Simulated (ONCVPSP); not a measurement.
# Transferability test, ONCV potential for Pu (Z = 94)

| Property | Result |
| --- | --- |
| Element | Pu |
| Generator | ONCVPSP 4.0.1 |
| Type | optimised norm-conserving Vanderbilt (ONCV) |
| Functional | PBE |
| Relativity | scalar-relativistic |
| Frozen core | [Xe] 4f14 5d10 |
| Valence charge | 16 |
| Reference configuration | 5f6 6s2 6p6 7s2 |
| Partial waves | 6s+7s: rc 2.20 bohr, ncon 3, nbas 7, qcut 6 1/bohr, 2 projectors; 6p: rc 2.40 bohr, ncon 3, nbas 6, qcut 6.1 1/bohr, 2 projectors, debl 1.4 Ha; d scattering state at 0.02 Ha: rc 4.00 bohr, ncon 5, nbas 10, qcut 3.1 1/bohr, 2 projectors, debl 3.7 Ha; 5f: rc 1.10 bohr, ncon 4, nbas 7, qcut 11.5 1/bohr, 2 projectors, debl 2.9 Ha |
| Local potential | polynomial inside 1.05 bohr (lpopt 5, dvloc0 0 Ha) |
| Core correction | Teter function, fcfact 1.5, rcfact 1.25 |

In the d channel the program set the typed energies aside and used -0.048, 3.652 Ha.

Energies are relative to the spin-unpolarised reference configuration 5f6 6s2 6p6 7s2; without spin polarisation the order of configurations can differ from experiment. Not all tests gave a result: 1 of 4 tests not solved or not reliable.

```csv
valence configuration,charge,ΔE all-electron (eV),error AE − PS (meV)
5f6 6s2 6p6 7s1,+1,6.329,-4.0
5f6 6s2 6p6 7s0,+2,18.049,-11
5f5 6s2 6p6 7s2,+1,7.164,+45
```

Levels in the configuration 5f6 6s2 6p6 7s0:

| level | all-electron (eV) | pseudo (eV) |
| --- | --- | --- |
| 5f | -15.214 | -15.213 |
| 6s | -62.414 | -62.403 |
| 6p | -35.738 | -35.731 |

Note: ghosts flagged at negative energy: s at -338.2 eV, p at -101.6 eV, d at -40.6 eV; GHOST(+) flagged for d at 102.4 eV. A true bound ghost makes a file unfit for plane-wave use.

Cost: the ONCVPSP run behind this took 4.8 s of wall time on one thread (processor not recorded).
